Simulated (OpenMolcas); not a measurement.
Mn4+ with 6 ligands (hydrogen cyanide (N-bound)) in octahedral coordination (Oh) at 1.91 Å. Ligand basis ANO-RCC-VDZP.
```
Mn    0.0000    0.0000    0.0000
N     1.9100    0.0000    0.0000
C     3.0600    0.0000    0.0000
H     4.1300    0.0000    0.0000
N     0.0000    1.9100    0.0000
C     0.0000    3.0600    0.0000
H     0.0000    4.1300    0.0000
N    -1.9100    0.0000    0.0000
C    -3.0600    0.0000    0.0000
H    -4.1300    0.0000    0.0000
N     0.0000   -1.9100    0.0000
C     0.0000   -3.0600    0.0000
H     0.0000   -4.1300    0.0000
N     0.0000    0.0000    1.9100
C     0.0000    0.0000    3.0600
H     0.0000    0.0000    4.1300
N     0.0000    0.0000   -1.9100
C     0.0000    0.0000   -3.0600
H     0.0000    0.0000   -4.1300
```

```json
{
  "Program": "OpenMolcas",
  "Method": "CASSCF",
  "Basis": "ANO-RCC-VDZP [5s4p2d1f]",
  "Scalar Hamiltonian": "DKH2, point nucleus",
  "Active space": "3 electrons in 5 orbitals (3d)",
  "State averaging": "2S+1 = 4 even, 10 roots; 2S+1 = 2 even, 40 roots",
  "Spin-orbit coupling": "RASSI with atomic mean-field integrals over the reference wave functions"
}
```

Q: What is the spin-free ground state (labels of O, the rotations of Oh)?

A: 4A2, 1-fold in its orbital part; it has the highest spin that d3 allows.

Q: Where is the first state of the same spin?

A: 4T2 at 25000 cm-1 above the ground state.

Q: What are the lowest two levels with spin-orbit coupling?

A: A 4-fold level Γ8, then a 4-fold level Γ8 20807 cm-1 above it. Their leading multiplicities are 4 (100 %) and 2 (99 %).

Q: What is χT at 300 K, and how does it compare with the textbook value?

A: The lowest level has 2S+1 = 4, for which the spin-only value is χT = S(S+1) / 2 = 1.875 cm3 K/mol (g = 2). The computed 1.839 at 300 K differs by -0.036, through orbital momentum, spin-orbit coupling and any other state in reach.

Without dynamic correlation the repulsion within the d shell is too large (B by tens of per cent), so at a given field states of lower spin stand too high. The least metal-like active orbital is 79 % on the metal (Löwdin) and no ligand orbital is active, so the numbers are rough. Ligand-to-metal charge-transfer states are missing. With no ligand orbital active B as a rule stays too high, so bands that hang on it stand too high and its fall with covalency is understated. No π* orbital is active, which lowers the field, and the bond length is a model value, so 10Dq can be off either way by tens of per cent, and charge-transfer states below the high d-d states are missing. No measured value stands beside these numbers; the geometry is a model, was not optimised and need not be the one that this ion takes.

Timing: the OpenMolcas run behind this (19 atoms in its input) took 79 s of wall time on one thread of Arm Neoverse V1. Launch command: `OMP_NUM_THREADS=1 MOLCAS_MEM=2457 MOLCAS_PROJECT=a pymolcas a.inp > a.log`. The host was shared with other jobs, which can slow a run.
